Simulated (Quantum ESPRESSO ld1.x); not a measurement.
Results of a calculation; reference values are marked as such.
Ac LXXIX, 11 electrons, occupied as [He] 2s1 2p6 3s2 (not the ground configuration). Level of theory: scalar-relativistic Kohn-Sham, exchange-only LDA, spin-polarised, spherical densities, point nucleus; open shells are filled with parallel spins first (ld1.x of Quantum ESPRESSO 7.5).

Normalised radial functions P(r) = r R(r), r in bohr:

| r | 3s down |
|---|---|
| 0.001327 | 0.6797 |
| 0.001634 | 0.7690 |
| 0.002028 | 0.8661 |
| 0.002517 | 0.9638 |
| 0.003099 | 1.0528 |
| 0.003846 | 1.1311 |
| 0.004774 | 1.1824 |
| 0.005877 | 1.1908 |
| 0.007294 | 1.1369 |
| 0.009053 | 0.9964 |
| 0.01115 | 0.7584 |
| 0.01383 | 0.3904 |
| 0.01717 | -0.0980 |
| 0.02114 | -0.6499 |
| 0.02624 | -1.2298 |
| 0.03256 | -1.6842 |
| 0.04009 | -1.8401 |
| 0.04976 | -1.5444 |
| 0.06175 | -0.7037 |
| 0.07603 | 0.5187 |
| 0.09436 | 1.8769 |
| 0.1171 | 2.8320 |
| 0.1442 | 3.0040 |
| 0.179 | 2.4042 |
| 0.2221 | 1.4316 |
| 0.2735 | 0.6344 |
| 0.3394 | 0.1855 |
| 0.4212 | 0.0338 |

3s down: eigenvalue -11212.1 eV, 2 radial nodes at r = 0.0165, 0.0700 bohr, <r> = 0.143 bohr, 90 % of the charge inside 0.208 bohr.

Time and hardware: the run behind this took 0.89 s of wall time on one thread (processor not recorded).
